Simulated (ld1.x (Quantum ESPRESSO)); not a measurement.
**Pseudopotential generation for Fr (Z = 87): PAW, LDA (PZ), scalar-relativistic.**

Input for ld1.x (Quantum ESPRESSO) 7.5:

```
&input
   title='Fr', zed=87., rel=1, dft='PZ', iswitch=3,
   config='[Rn] 6d0 7s1 7p0',
   nld=3, rlderiv=4.70, eminld=-4.0, emaxld=5.0, deld=0.02
 /
 &inputp
   pseudotype=3, lpaw=.true., tm=.true., lloc=-1, rcloc=2.50,
   nlcc=.true., rcore=2.70,
   which_augfun='BESSEL', rmatch_augfun=2.30,
   file_pseudopw='Fr.UPF', file_wfcaegen='ae.wfc', file_wfcncgen='nc.wfc', file_beta='beta', file_chi='chi', file_wfcusgen='us.wfc'
 /
6
6S  1  0   2.00   0.00  2.65  2.85  0.0
7S  2  0   1.00   0.00  2.65  2.85  0.0
6P  2  1   6.00   0.00  2.95  3.20  0.0
7P  3  1   0.00   0.00  2.95  3.20  0.0
6D  3  2   0.00   0.00  3.45  4.35  0.0
6D  3  2   0.00   1.65  3.45  4.35  0.0
 &test
   configts(1)='6s2 6p6 6d0 7s1 7p0'
 /
```

Command:

```bash
ld1.x < Fr.in > Fr.out
```

Resulting log (shortened: banner, matrices, multipoles, cross overlaps and the repeated all-electron block are left out):

```
Program LD1 v.7.5
     --------------------------- All-electron run ----------------------------

     Fr
     scalar relativistic calculation

     atomic number is 87.00
     dft =PZ   lsd =0 sic =0 latt =0  beta=0.20 tr2=1.0E-14
     Exchange-correlation= PZ
                           (   1   1   0   0   0   0   0)
     mesh =1287 r(mesh) = 100.39294 a.u. xmin = -7.00 dx = 0.01250
     1 Ry =  13.60569312 eV, c = 137.03599908

     n l     nl                  e(Ry)          e(Ha)          e(eV)
     1 0     1S 1( 2.00)     -7448.5835     -3724.2918   -101343.1413
     2 0     2S 1( 2.00)     -1362.7170      -681.3585    -18540.7087
     2 1     2P 1( 6.00)     -1151.8511      -575.9255    -15671.7321
     3 0     3S 1( 2.00)      -336.1155      -168.0577     -4573.0839
     3 1     3P 1( 6.00)      -276.7225      -138.3612     -3765.0009
     4 0     4S 1( 2.00)       -81.2566       -40.6283     -1105.5526
     4 1     4P 1( 6.00)       -61.8218       -30.9109      -841.1278
     3 2     3D 1(10.00)      -220.7834      -110.3917     -3003.9111
     5 0     5S 1( 2.00)       -16.3112        -8.1556      -221.9256
     5 1     5P 1( 6.00)       -10.5517        -5.2759      -143.5634
     4 2     4D 1(10.00)       -40.8033       -20.4017      -555.1575
     6 0     6S 1( 2.00)        -2.1091        -1.0545       -28.6953
     5 2     5D 1(10.00)        -4.2407        -2.1203       -57.6974
     4 3     4F 1(14.00)       -17.9704        -8.9852      -244.4993
     6 1     6P 1( 6.00)        -0.9071        -0.4535       -12.3411
     6 2     6D 1( 0.00)        -0.0230        -0.0115        -0.3136
     7 0     7S 1( 1.00)        -0.1717        -0.0859        -2.3363
     7 1     7P 1( 0.00)        -0.0478        -0.0239        -0.6504

     final scf error:  2.8E-15 reached in  26 iterations

     Etot =  -48492.206655 Ry,  -24246.103328 Ha, -659770.082607 eV

     Ekin =   55862.171013 Ry,   27931.085507 Ha,  760043.555992 eV
     Encl = -121872.787472 Ry,  -60936.393736 Ha,-1658163.746392 eV
     Eh   =   18349.328891 Ry,    9174.664445 Ha,  249655.337902 eV
     Exc  =    -830.919087 Ry,    -415.459544 Ha,  -11305.230109 eV

     normalization and overlap integrals

     s(1S/1S) =  1.000000  <r> =   0.0148  <r2> =    0.0003  r(max) =   0.0090
     s(2S/2S) =  1.000000  <r> =   0.0622  <r2> =    0.0046  r(max) =   0.0528
     s(2P/2P) =  1.000000  <r> =   0.0572  <r2> =    0.0040  r(max) =   0.0443
     s(3S/3S) =  1.000000  <r> =   0.1605  <r2> =    0.0295  r(max) =   0.1491
     s(3P/3P) =  1.000000  <r> =   0.1636  <r2> =    0.0311  r(max) =   0.1491
     s(4S/4S) =  1.000000  <r> =   0.3503  <r2> =    0.1384  r(max) =   0.3317
     s(4P/4P) =  1.000000  <r> =   0.3754  <r2> =    0.1600  r(max) =   0.3531
     s(3D/3D) =  1.000000  <r> =   0.1484  <r2> =    0.0258  r(max) =   0.1220
     s(5S/5S) =  1.000000  <r> =   0.7491  <r2> =    0.6276  r(max) =   0.7023
     s(5P/5P) =  1.000000  <r> =   0.8473  <r2> =    0.8070  r(max) =   0.7859
     s(4D/4D) =  1.000000  <r> =   0.3916  <r2> =    0.1766  r(max) =   0.3576
     s(6S/6S) =  1.000000  <r> =   1.7578  <r2> =    3.4669  r(max) =   1.5826
     s(5D/5D) =  1.000000  <r> =   1.0347  <r2> =    1.2230  r(max) =   0.9131
     s(4F/4F) =  1.000000  <r> =   0.3972  <r2> =    0.1864  r(max) =   0.3156
     s(6P/6P) =  1.000000  <r> =   2.2604  <r2> =    5.8109  r(max) =   1.9330
     s(6D/6D) =  1.000000  <r> =   6.5690  <r2> =   54.6863  r(max) =   4.3562
     s(7S/7S) =  1.000000  <r> =   5.3821  <r2> =   32.9705  r(max) =   4.5226
     s(7P/7P) =  1.000000  <r> =   8.1932  <r2> =   76.8715  r(max) =   6.8318

     ------------------------ End of All-electron run ------------------------

     --------------------- Generating PAW atomic setup --------------------

      Generating local potential from pseudized AE potential:
      Matching radius rcloc =   2.5000

      Local pseudo, rcloc= 2.482 Estimated cut-off energy=     4.06 Ry

      Computing core charge for nlcc:

       r > 2.71 : true rho core
       r < 2.71 : rho core = a sin(br)/r    a=   0.06  b=   1.06

      Integrated core pseudo-charge :   0.18
      Wfc-us  6S rcutus= 2.884  Estimated cut-off energy=     6.69 Ry
      Wfc-us  7S rcutus= 2.884  Estimated cut-off energy=    13.47 Ry
      Wfc-us  6P rcutus= 3.187  Estimated cut-off energy=     8.23 Ry
      Wfc-us  7P rcutus= 3.187  Estimated cut-off energy=    14.38 Ry
      Wfc-us  6D rcutus= 4.302  Estimated cut-off energy=     5.98 Ry
      Wfc-us  6D rcutus= 4.302  Estimated cut-off energy=     6.01 Ry

     Required augmentation: BESSEL   radius:    2.300000
     Suggested rho cutoff for augmentation:  18.72 Ry

     Estimated PAW energy = -860.564973 Ryd

     ------------------- End of pseudopotential generation -------------------

     Computing logarithmic derivative in   4.72497
     Computing logarithmic derivative in   4.72497
     Computing the partial wave expansion
     R is outside the sphere for l=    0 j= 0.00
     R is outside the sphere for l=    0 j= 0.00
     R is outside the sphere for l=    1 j= 0.00
     R is outside the sphere for l=    1 j= 0.00
     R is outside the sphere for l=    2 j= 0.00
     R is outside the sphere for l=    2 j= 0.00

     ---------------------- Testing the pseudopotential ----------------------

     Fr
     scalar relativistic calculation

     atomic number is 87.00   valence charge is  9.00
     dft = SLA  PZ   NOGX NOGC   lsd =0 sic =0 latt =0  beta=0.20 tr2=1.0E-14
     mesh =1287 r(mesh) = 100.39294 xmin = -7.00 dx = 0.01250

     n l     nl             e AE (Ry)        e PS (Ry)    De AE-PS (Ry)
     1 0     6S   1( 2.00)       -2.10907       -2.10906       -0.00001
     2 1     6P   1( 6.00)       -0.90706       -0.90705       -0.00001
     3 2     6D   1( 0.00)       -0.02305       -0.02304       -0.00000
     2 0     7S   1( 1.00)       -0.17172       -0.17172       -0.00000
     3 1     7P   1( 0.00)       -0.04780       -0.04780       -0.00000

     eps = 8.0E-15  iter =  5

     Etot =  -48492.206655 Ry,  -24246.103328 Ha, -659770.082607 eV
     Etotps =  -860.564978 Ry,    -430.282489 Ha,  -11708.582998 eV

     Ekin =      86.730602 Ry,      43.365301 Ha,    1180.029950 eV
     Encl =    -146.968584 Ry,     -73.484292 Ha,   -1999.609455 eV
     Ehrt =      30.592141 Ry,      15.296071 Ha,     416.227284 eV
     Ecxc =    -830.919136 Ry,    -415.459568 Ha,  -11305.230776 eV
     (Ecc =      -0.044985 Ry,      -0.022493 Ha,      -0.612057 eV)

     ---------------------- End of pseudopotential test ----------------------
```

Generation and configuration tests took about 3.1 s on one core of a shared server CPU.

Transferability test of the new file with ld1.x, input:

```
&input
   title='Fr', zed=87., rel=1, dft='PZ', iswitch=2,
   config='[Rn] 6d0 7s1 7p0'
 /
 &test
   file_pseudo='Fr.UPF', nconf=10,
   configts(1)='6s2 6p6 6d0 7s1 7p0',
   configts(2)='6s2 6p6 6d0 7s0 7p0',
   configts(3)='6s2 6p6 6d0 7s0.5 7p0',
   configts(4)='6s2 6p6 6d0 7s0 7p1',
   configts(5)='6s2 6p6 6d1 7s0 7p0',
   configts(6)='6s2 6p6 6d0.5 7s0.5 7p0',
   configts(7)='6s2 6p5 6d0 7s1 7p0',
   configts(8)='6s1 6p6 6d0 7s1 7p0',
   configts(9)='6s2 6p6 6d0 7s1 7p0', lsdts(9)=1,
   configts(10)='6s2 6p6 6d0 7s0.5 7p0', lsdts(10)=1
 /
```

```bash
ld1.x < Fr.test.in > Fr.test.out
```

Pseudopotential blocks of its output, shortened (energy terms left out):

```
     ---------------------- Testing the pseudopotential ----------------------

     n l     nl             e AE (Ry)        e PS (Ry)    De AE-PS (Ry)
     1 0     6S   1( 2.00)       -2.10907       -2.10906       -0.00001
     2 1     6P   1( 6.00)       -0.90706       -0.90705       -0.00001
     3 2     6D   1( 0.00)       -0.02305       -0.02304       -0.00000
     2 0     7S   1( 1.00)       -0.17172       -0.17172       -0.00000
     3 1     7P   1( 0.00)       -0.04780       -0.04780       -0.00000

     eps = 8.0E-15  iter =  5

     Etot =  -48492.206655 Ry,  -24246.103328 Ha, -659770.082607 eV
     Etotps =  -860.564978 Ry,    -430.282489 Ha,  -11708.582998 eV

     ---------------------- End of pseudopotential test ----------------------

          ---------------------- Testing the pseudopotential ----------------------

     n l     nl             e AE (Ry)        e PS (Ry)    De AE-PS (Ry)
     1 0     6S   1( 2.00)       -2.50247       -2.50263        0.00017
     2 1     6P   1( 6.00)       -1.29438       -1.29445        0.00007
     3 2     6D   1( 0.00)       -0.30466       -0.30482        0.00016
     2 0     7S   1( 0.00)       -0.44096       -0.44092       -0.00003
     3 1     7P   1( 0.00)       -0.23988       -0.23988        0.00000

     eps = 7.3E-15  iter =  8

     Etot =  -48491.898450 Ry,  -24245.949225 Ha, -659765.889264 eV
     Etotps =  -860.256765 Ry,    -430.128382 Ha,  -11704.389550 eV
     dEtot_ae =       0.308205 Ry
     dEtot_ps =       0.308213 Ry,   Delta E=      -0.000008 Ry

     ---------------------- End of pseudopotential test ----------------------

          ---------------------- Testing the pseudopotential ----------------------

     n l     nl             e AE (Ry)        e PS (Ry)    De AE-PS (Ry)
     1 0     6S   1( 2.00)       -2.29480       -2.29486        0.00005
     2 1     6P   1( 6.00)       -1.09053       -1.09055        0.00002
     3 2     6D   1( 0.00)       -0.15743       -0.15745        0.00002
     2 0     7S   1( 0.50)       -0.30829       -0.30829       -0.00000
     3 1     7P   1( 0.00)       -0.15144       -0.15144        0.00000

     eps = 3.9E-15  iter =  6

     Etot =  -48492.087036 Ry,  -24246.043518 Ha, -659768.455109 eV
     Etotps =  -860.445354 Ry,    -430.222677 Ha,  -11706.955436 eV
     dEtot_ae =       0.119619 Ry
     dEtot_ps =       0.119624 Ry,   Delta E=      -0.000005 Ry

     ---------------------- End of pseudopotential test ----------------------

          ---------------------- Testing the pseudopotential ----------------------

     n l     nl             e AE (Ry)        e PS (Ry)    De AE-PS (Ry)
     1 0     6S   1( 2.00)       -2.21877       -2.21890        0.00013
     2 1     6P   1( 6.00)       -1.01287       -1.01292        0.00005
     3 2     6D   1( 0.00)       -0.08271       -0.08271       -0.00000
     2 0     7S   1( 0.00)       -0.22832       -0.22829       -0.00003
     3 1     7P   1( 1.00)       -0.09558       -0.09558        0.00000

     eps = 7.7E-15  iter = 16

     Etot =  -48492.079417 Ry,  -24246.039708 Ha, -659768.351441 eV
     Etotps =  -860.437772 Ry,    -430.218886 Ha,  -11706.852280 eV
     dEtot_ae =       0.127238 Ry
     dEtot_ps =       0.127205 Ry,   Delta E=       0.000033 Ry

     ---------------------- End of pseudopotential test ----------------------

          ---------------------- Testing the pseudopotential ----------------------

     n l     nl             e AE (Ry)        e PS (Ry)    De AE-PS (Ry)
     1 0     6S   1( 2.00)       -2.14598       -2.14613        0.00014
     2 1     6P   1( 6.00)       -0.94357       -0.94361        0.00004
     3 2     6D   1( 1.00)       -0.04811       -0.04810       -0.00001
     2 0     7S   1( 0.00)       -0.19330       -0.19330       -0.00001
     3 1     7P   1( 0.00)       -0.07192       -0.07193        0.00000

     eps = 7.1E-15  iter = 12

     Etot =  -48492.060233 Ry,  -24246.030117 Ha, -659768.090433 eV
     Etotps =  -860.418435 Ry,    -430.209217 Ha,  -11706.589180 eV
     dEtot_ae =       0.146422 Ry
     dEtot_ps =       0.146543 Ry,   Delta E=      -0.000121 Ry

     ---------------------- End of pseudopotential test ----------------------

          ---------------------- Testing the pseudopotential ----------------------

     n l     nl             e AE (Ry)        e PS (Ry)    De AE-PS (Ry)
     1 0     6S   1( 2.00)       -2.12901       -2.12907        0.00007
     2 1     6P   1( 6.00)       -0.92675       -0.92676        0.00002
     3 2     6D   1( 0.50)       -0.03745       -0.03744       -0.00000
     2 0     7S   1( 0.50)       -0.18385       -0.18384       -0.00000
     3 1     7P   1( 0.00)       -0.06207       -0.06207        0.00000

     eps = 4.5E-15  iter =  9

     Etot =  -48492.133057 Ry,  -24246.066529 Ha, -659769.081256 eV
     Etotps =  -860.491326 Ry,    -430.245663 Ha,  -11707.580914 eV
     dEtot_ae =       0.073598 Ry
     dEtot_ps =       0.073652 Ry,   Delta E=      -0.000054 Ry

     ---------------------- End of pseudopotential test ----------------------

          ---------------------- Testing the pseudopotential ----------------------

     n l     nl             e AE (Ry)        e PS (Ry)    De AE-PS (Ry)
     1 0     6S   1( 2.00)       -2.77572       -2.77717        0.00144
     2 1     6P   1( 5.00)       -1.52658       -1.52731        0.00073
     3 2     6D   1( 0.00)       -0.44730       -0.44795        0.00064
     2 0     7S   1( 1.00)       -0.56575       -0.56589        0.00014
     3 1     7P   1( 0.00)       -0.34406       -0.34403       -0.00003

     eps = 4.7E-15  iter = 16

     Etot =  -48490.997758 Ry,  -24245.498879 Ha, -659753.634717 eV
     Etotps =  -859.355011 Ry,    -429.677505 Ha,  -11692.120560 eV
     dEtot_ae =       1.208898 Ry
     dEtot_ps =       1.209967 Ry,   Delta E=      -0.001069 Ry

     ---------------------- End of pseudopotential test ----------------------

          ---------------------- Testing the pseudopotential ----------------------

     n l     nl             e AE (Ry)        e PS (Ry)    De AE-PS (Ry)
     1 0     6S   1( 1.00)       -2.84552       -2.84923        0.00371
     2 1     6P   1( 6.00)       -1.57511       -1.57647        0.00137
     3 2     6D   1( 0.00)       -0.46192       -0.46292        0.00101
     2 0     7S   1( 1.00)       -0.57369       -0.57441        0.00072
     3 1     7P   1( 0.00)       -0.34721       -0.34691       -0.00030

     eps = 8.5E-15  iter = 14

     Etot =  -48489.738104 Ry,  -24244.869052 Ha, -659736.496261 eV
     Etotps =  -858.093785 Ry,    -429.046892 Ha,  -11674.960708 eV
     dEtot_ae =       2.468551 Ry
     dEtot_ps =       2.471193 Ry,   Delta E=      -0.002642 Ry

     ---------------------- End of pseudopotential test ----------------------

          ---------------------- Testing the pseudopotential ----------------------

     n l     nl             e AE (Ry)        e PS (Ry)    De AE-PS (Ry)
     1 0     6S   1( 1.00)       -2.10727       -2.10702       -0.00025
     2 1     6P   1( 3.00)       -0.90714       -0.90663       -0.00051
     3 2     6D   1( 0.00)       -0.03125       -0.03115       -0.00010
     2 0     7S   1( 1.00)       -0.18325       -0.18335        0.00010
     3 1     7P   1( 0.00)       -0.05446       -0.05435       -0.00012
     1 0     6S   2( 1.00)       -2.10526       -2.10480       -0.00046
     2 1     6P   2( 3.00)       -0.90138       -0.90140        0.00002
     3 2     6D   2( 0.00)       -0.00522       -0.00513       -0.00009
     2 0     7S   2( 0.00)       -0.14855       -0.14822       -0.00033
     3 1     7P   2( 0.00)       -0.03054       -0.03050       -0.00004

     eps = 8.1E-15  iter = 13

     Etot =  -48492.214313 Ry,  -24246.107157 Ha, -659770.186803 eV
     Etotps =  -860.572743 Ry,    -430.286372 Ha,  -11708.688653 eV
     dEtot_ae =      -0.007658 Ry
     dEtot_ps =      -0.007766 Ry,   Delta E=       0.000107 Ry

     ---------------------- End of pseudopotential test ----------------------

          ---------------------- Testing the pseudopotential ----------------------

     n l     nl             e AE (Ry)        e PS (Ry)    De AE-PS (Ry)
     1 0     6S   1( 1.00)       -2.29478       -2.29478       -0.00001
     2 1     6P   1( 3.00)       -1.09165       -1.09141       -0.00025
     3 2     6D   1( 0.00)       -0.16431       -0.16428       -0.00003
     2 0     7S   1( 0.50)       -0.31677       -0.31689        0.00012
     3 1     7P   1( 0.00)       -0.15744       -0.15736       -0.00008
     1 0     6S   2( 1.00)       -2.29352       -2.29336       -0.00016
     2 1     6P   2( 3.00)       -1.08807       -1.08817        0.00010
     3 2     6D   2( 0.00)       -0.14641       -0.14639       -0.00001
     2 0     7S   2( 0.00)       -0.29500       -0.29476       -0.00024
     3 1     7P   2( 0.00)       -0.13976       -0.13975       -0.00001

     eps = 3.7E-15  iter = 16

     Etot =  -48492.089547 Ry,  -24246.044774 Ha, -659768.489273 eV
     Etotps =  -860.447912 Ry,    -430.223956 Ha,  -11706.990240 eV
     dEtot_ae =       0.117108 Ry
     dEtot_ps =       0.117066 Ry,   Delta E=       0.000042 Ry

     ---------------------- End of pseudopotential test ----------------------
```
